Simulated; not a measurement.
Program: an electronic-structure code.

input.yaml

```yaml
crystal:
  periodic: [false, false, false]
  atoms:
    - { symbol: Al, position_ang: [0.0, 0.0, 0.0] }
    - { symbol: C, position_ang: [0.0, 0.0, 2.32] }
    - { symbol: H, position_ang: [-0.9996, -0.3092, 2.6905] }
    - { symbol: H, position_ang: [0.7676, -0.7111, 2.6905] }
    - { symbol: H, position_ang: [0.232, 1.0203, 2.6905] }
    - { symbol: Cl, position_ang: [1.9312, 0.0, -1.115] }
    - { symbol: Cl, position_ang: [-1.9312, 0.0, -1.115] }
    - { symbol: F, position_ang: [-0.2549, -1.8712, 0.6275] }
    - { symbol: H, position_ang: [-0.1755, -1.2885, 1.7562] }
basis:
  gaussian: { orbitals: def2-SVP }
hamiltonian:
  xc: pbe
  dispersion: d4
neb:
  order_check: false
  images: 9
  f_tol: 0.05
  max_iterations: 8
  final_atoms:
    - { symbol: Al, position: [0.0, 0.0, 0.0] }
    - { symbol: C, position: [0.0, 0.0, 2.32] }
    - { symbol: H, position: [-0.9996, -0.3092, 2.6905] }
    - { symbol: H, position: [0.7676, -0.7111, 2.6905] }
    - { symbol: H, position: [0.232, 1.0203, 2.6905] }
    - { symbol: Cl, position: [1.9312, 0.0, -1.115] }
    - { symbol: Cl, position: [-1.9312, 0.0, -1.115] }
    - { symbol: F, position: [-0.2549, -1.8712, 0.6275] }
    - { symbol: H, position: [-0.1755, -1.2885, 1.7562] }
  initial_path: idpp
```

Command:

```bash
$ dft run input.yaml --threads 2 --pin off --max-ram 3072MiB --backend cpu --events-out ev --progress --plain --runs-dir out
```

Question: Does this input run?

Answer: The input was rejected before any iteration.

```
Error: 9 input errors — fix all and re-run
  1. invalid value for `neb.final_atoms`: atom 0 takes position alone, and under basis.gaussian position_ang alone
  2. invalid value for `neb.final_atoms`: atom 1 takes position alone, and under basis.gaussian position_ang alone
  3. invalid value for `neb.final_atoms`: atom 2 takes position alone, and under basis.gaussian position_ang alone
  4. invalid value for `neb.final_atoms`: atom 3 takes position alone, and under basis.gaussian position_ang alone
  5. invalid value for `neb.final_atoms`: atom 4 takes position alone, and under basis.gaussian position_ang alone
  6. invalid value for `neb.final_atoms`: atom 5 takes position alone, and under basis.gaussian position_ang alone
  7. invalid value for `neb.final_atoms`: atom 6 takes position alone, and under basis.gaussian position_ang alone
  8. invalid value for `neb.final_atoms`: atom 7 takes position alone, and under basis.gaussian position_ang alone
  9. invalid value for `neb.final_atoms`: atom 8 takes position alone, and under basis.gaussian position_ang alone
```

Timing: the PBE-D4/def2-SVP path search behind this (9 atoms in its input) lasted 0.02 s of wall time on 2 threads of Arm Neoverse V2. The host was shared, so the time is rough. The program was a development build.
